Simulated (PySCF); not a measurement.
Compound: CH₅GeNOSi.
SMILES: `N#[C][GeH2][O][SiH3]`

A linear-response calculation (PySCF, def2-SVPD basis, gas phase, vertical, core orbitals frozen in the response) gave these numbers; the functional is withheld.

Orbital energies (eV): HOMO-3 -11.61, HOMO-2 -11.39, HOMO-1 -10.68, HOMO -10.30, LUMO -0.25, LUMO+1 0.57, LUMO+2 0.70.

| state | E (eV) | f | main configurations (H = HOMO, L = LUMO) |
| --- | --- | --- | --- |
| S1 | 6.66 | 0.0003 | H→L (80%), H-2→L (11%) |
| S2 | 7.00 | 0.0008 | H-2→L (45%), H→L (12%), H-5→L (11%) |
| S3 | 7.20 | 0.0079 | H-1→L (74%) |
| S4 | 7.38 | 0.0048 | H-3→L (40%), H-2→L+2 (24%) |
| S5 | 7.49 | 0.0003 | H-3→L+2 (75%) |
| S6 | 7.97 | 0.0053 | H-4→L (69%), H-1→L+4 (9%) |

Triplets, Tamm–Dancoff:

| state | E (eV) | λ (nm) | main configurations (H = HOMO, L = LUMO) |
| --- | --- | --- | --- |
| T1 | 5.80 | 213.6 | H-3→L (39%), H-2→L+2 (20%) |
| T2 | 6.23 | 198.9 | H→L (36%), H-2→L (28%), H-3→L+2 (12%) |
| T3 | 6.36 | 195.0 | H-2→L+2 (42%), H-3→L (21%), H-5→L+2 (10%) |
| T4 | 6.46 | 192.0 | H→L (50%), H-2→L (11%), H-3→L+2 (11%) |

Vertical ionisation energy by ΔSCF with the same functional: 11.14 eV. Mean static polarisability: 72.1 au.

Question: Name the functional.
A. CAM-B3LYP
B. HF
C. PBE0
D. PBE

Answer: A. CAM-B3LYP is range-separated, 19% exact exchange at short range and 65% at long range (ω = 0.33 bohr⁻¹). In this run −ε(HOMO) = 10.30 eV differs from the ΔSCF value by -0.84 eV, and S1 differs from the orbital gap of 10.06 eV by -3.40 eV. The ratio −ε(HOMO)/IP is 0.92. Small neutral molecules mostly give 0.85 to 0.93 with CAM-B3LYP, 0.5 to 0.7 with PBE, 0.7 to 0.83 with PBE0; with Hartree–Fock the ratio is 1 or more (Koopmans' value less the relaxation energy is the ΔSCF value). The other options: PBE, a GGA without exact exchange; HF, time-dependent Hartree–Fock, 100% exact exchange; PBE0, a global hybrid with 25% exact exchange.

Theory: TDDFT CAM-B3LYP/def2-SVPD, vertical, gas phase, core orbitals frozen in the response in PySCF 2.14.0, density-fitted response routines. The structure is a single PBE0-D3(BJ)/def2-SVP conformer in the gas phase; no vibrational or solvent corrections. The CAM-B3LYP/def2-SVPD calculation is non-relativistic and has no spin–orbit coupling, an omission that weighs most on germanium.

Time: 3.4 min of wall time. Hardware: x86-64 server, one thread, shared host.

Shape of the structure used: `[N:1]#[C:2][GeH2:3][O:4][SiH3:5]`: C2–Ge3–O4–Si5 -18°.
